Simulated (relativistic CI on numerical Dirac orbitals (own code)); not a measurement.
Computed by Dirac-Coulomb-Breit CI, KLI orbitals optimised for each configuration, QED by a radiative potential, unscaled Slater integrals (own radial code, finite nucleus).

Configurations in the expansion (outside the closed core [Ar] 3d10): 4s2 4p6 4d4, 4s2 4p6 4d3 4f, 4s2 4p5 4d5, 4s 4p6 4d5, 4s2 4p5 4d4 4f, 4s 4p6 4d4 4f, 4s2 4p6 4d3 5s, 4s2 4p6 4d2 4f 5s, 4s2 4p6 4d3 5p, 4s2 4p6 4d3 5d, 4s2 4p5 4d4 5s, 4p6 4d5 4f, 4s2 4p6 4d3 5f, 4s 4p6 4d3 4f 5s, 4s2 4p6 4d2 5s 5p, 4s2 4p6 4d3 6s, 4s2 4p6 4d3 6p, 4p6 4d5 5p, 4p6 4d6, 4p5 4d7, 4p5 4d6 4f, 4s2 4p6 4d2 5s2, 4s2 4p6 4d 4f 5s2, 4s2 4p5 4d2 4f 5s2, 4s 4p6 4d2 4f 5s2. Double excitations out of closed p, d and f shells are left out; levels of such configurations are missing from the list, as are those of other unlisted configurations, and high levels can miss mixing partners. These lack a partner that the ground configuration has and come out too high: 4s2 4p5 4d4 5s.

At this charge energies of transitions that change n are usually good to better than 1 %, and those within a shell (Δn = 0) to a few per cent.

Outline of the computed level scheme of At XLVI. Lowest level of each configuration: 4s2 4p6 4d4 3P_0 at 0.000 eV; 4s2 4p5 4d5 5D°_4 at 240.420 eV; 4s2 4p6 4d3 4f 3H°_4 at 276.741 eV.

Some strong electric-dipole decays among the lowest 45 levels: 4s2 4p5 4d5 3D°_1 → 4s2 4p6 4d4 3P_0 (2.4e+11 s⁻¹); 4s2 4p5 4d5 5P°_2 → 4s2 4p6 4d4 5D_1 (2.5e+10 s⁻¹); 4s2 4p5 4d5 5D°_3 → 4s2 4p6 4d4 5D_2 (1.1e+10 s⁻¹); 4s2 4p5 4d5 3D°_1 → 4s2 4p6 4d4 5D_2 (9.5e+09 s⁻¹); 4s2 4p5 4d5 3P°_2 → 4s2 4p6 4d4 3F_3 (6.1e+09 s⁻¹); 4s2 4p5 4d5 5D°_4 → 4s2 4p6 4d4 3F_4 (5.4e+09 s⁻¹); 4s2 4p5 4d5 3D°_3 → 4s2 4p6 4d4 5D_2 (3.1e+09 s⁻¹); 4s2 4p5 4d5 5D°_4 → 4s2 4p6 4d4 3F_3 (2.9e+09 s⁻¹).

LS names give the leading component of a level, which can be under half, so a name can repeat, a term be missing and a line seem to break the LS rules.

The run behind this needed 11 s (wall time) on one thread of Arm Neoverse V2. The host was shared with other jobs, which can slow a run.
